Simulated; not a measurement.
Reaction (cleavage of the Zn–Si bond): `PB1C[SiH]1[ZnH]` + `[OH][GeH3]` → `[ZnH][O][GeH3]` + `PB1C[SiH2]1`

Gas-phase electronic energies from the program, PBE0-D4/def2-TZVP geometries. CCSD(T)/CBS is the MP2 limit (def2-TZVPP, def2-QZVPP) plus CCSD(T) − MP2 in def2-TZVPP, frozen cores. Functionals use def2-TZVPP. HSE06 is defined as in plane-wave codes. For Ge outer-core shells are correlated without core-valence functions, which leaves a few kJ/mol of doubt a bond. Scalar relativity is left out up to krypton. Each species was taken in one conformer, which may not be the lowest.

```json
{"species": "`PB1C[SiH]1[ZnH]`", "HSE06 energy (Eh)": "-2476.18282"}
{"species": "`[OH][GeH3]`", "HSE06 energy (Eh)": "-2154.32460"}
{"species": "`[ZnH][O][GeH3]`", "HSE06 energy (Eh)": "-3933.47659"}
{"species": "`PB1C[SiH2]1`", "HSE06 energy (Eh)": "-697.03266"}
```

Question: Work out ΔE.

Answer: ΔE = (-3933.47659) + (-697.03266) − (-2476.18282) − (-2154.32460) = -0.00183 Eh = -1.1 kcal/mol. CCSD(T)/CBS gives -5.0 kcal/mol.

Largest T1 diagnostic among the species: 0.017.

From BLYP to BHLYP (50 % exact exchange), in def2-TZVPP and without D4, ΔE moves by −1.0 kcal/mol. In def2-TZVPP, CCSD(T) changes the Hartree–Fock value by +2.1 kcal/mol (the triples alone add +0.5 kcal/mol) and MP2 by +1.1 kcal/mol. At CCSD(T), def2-SVP lies −2.1 kcal/mol from the extrapolated value and def2-TZVPP −0.1 kcal/mol.

Wall-clock times of runs on species here (6 to 11 atoms): CCSD(T)/def2-SVP single point (2 runs), 0.45 to 7 s each on 2 to 4 threads; CCSD(T)/def2-QZVPP single point, 29 s on 4 threads; PBE0-D4/def2-TZVP relaxation (4 runs), 2.2 to 97 s each on 2 to 4 threads; PBE0-D4/def2-TZVP vibrational analysis (4 runs), 11 s to 4.9 min each on 2 to 4 threads. They ran on various Arm Neoverse and Intel Xeon processors. The hosts were shared, and the program was a development build.
